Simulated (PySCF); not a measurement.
## $^{29}$Si chemical shifts

Computed data (PySCF 2.14): GFN2-xTB structure, shielding tensors at PBE0/pcSseg-1 (GIAO). One computed conformer, fast rotation and ring inversion assumed for equivalent nuclei, non-relativistic, gas phase.

Shieldings were converted by a linear fit to measured shifts: $^{29}$Si: δ = 279.94 − 0.822σ (rms 8.9 ppm, 72 shifts, 25.8 ppm with the 6 outliers that the fit left out vs TMS, solution or neat liquid). A few per cent of atoms miss by over 2 rms, more outside the fitted compound classes.

Give the $^{29}$Si shifts of `C[SiH2]O[Si@H](C)C(F)F`, `[SiH3]C[C@H]1C[SiH2][SiH2]1`, `C[Si@@H](F)C[C@H](F)[SiH2]O`, `CCOC(=O)[SiH2]N([SiH3])[SiH3]`, `F[C@@H]([SiH3])[C@@H]1CCN1`, `N[Si]1(F)CCCC1`, `C[C@]1(N[SiH3])C=C(Cl)C[SiH2]1`.

Results:


```
                                                          compound                                              environment  δ (ppm)
           [CH3:1][SiH2:2][O:3][Si@H:4]([CH3:5])[CH:6]([F:7])[F:8]                         Si2: silicon bonded to C, O, 2 H    -21.1
           [CH3:1][SiH2:2][O:3][Si@H:4]([CH3:5])[CH:6]([F:7])[F:8]                         Si4: silicon bonded to 2 C, O, H    -24.2
                   [SiH3:1][CH2:2][C@H:3]1[CH2:4][SiH2:5][SiH2:6]1  Si6: silicon bonded to C, Si, 2 H, in a 4-membered ring    -45.2
                   [SiH3:1][CH2:2][C@H:3]1[CH2:4][SiH2:5][SiH2:6]1  Si5: silicon bonded to C, Si, 2 H, in a 4-membered ring    -65.0
                   [SiH3:1][CH2:2][C@H:3]1[CH2:4][SiH2:5][SiH2:6]1                            Si1: silicon bonded to C, 3 H    -69.3
        [CH3:1][Si@@H:2]([F:3])[CH2:4][C@H:5]([F:6])[SiH2:7][OH:8]                         Si2: silicon bonded to 2 C, F, H     16.3
        [CH3:1][Si@@H:2]([F:3])[CH2:4][C@H:5]([F:6])[SiH2:7][OH:8]                         Si7: silicon bonded to C, O, 2 H    -25.2
   [CH3:1][CH2:2][O:3][C:4](=[O:5])[SiH2:6][N:7]([SiH3:8])[SiH3:9]                     Si8/9: silicon bonded to N, 3 H (×2)    -49.0
   [CH3:1][CH2:2][O:3][C:4](=[O:5])[SiH2:6][N:7]([SiH3:8])[SiH3:9]                         Si6: silicon bonded to C, N, 2 H    -52.8
                                        F[C@@H]([SiH3])[C@@H]1CCN1                                 silicon bonded to C, 3 H    -75.7
                                                    N[Si]1(F)CCCC1        silicon bonded to 2 C, F, N, in a 5-membered ring     21.5
[CH3:1][C@:2]1([NH:3][SiH3:4])[CH:5]=[C:6]([Cl:7])[CH2:8][SiH2:9]1    Si9: silicon bonded to 2 C, 2 H, in a 5-membered ring    -20.2
[CH3:1][C@:2]1([NH:3][SiH3:4])[CH:5]=[C:6]([Cl:7])[CH2:8][SiH2:9]1                            Si4: silicon bonded to N, 3 H    -63.5
```

Cost: 7 timed runs behind this (PBE0/pcSseg-1 NMR shielding; inputs of 17 to 22 atoms) took 26 s to 2 min of wall time each (median 92 s), on one thread of various AMD EPYC, Arm Neoverse and Intel Xeon processors. The hosts were shared with other jobs.
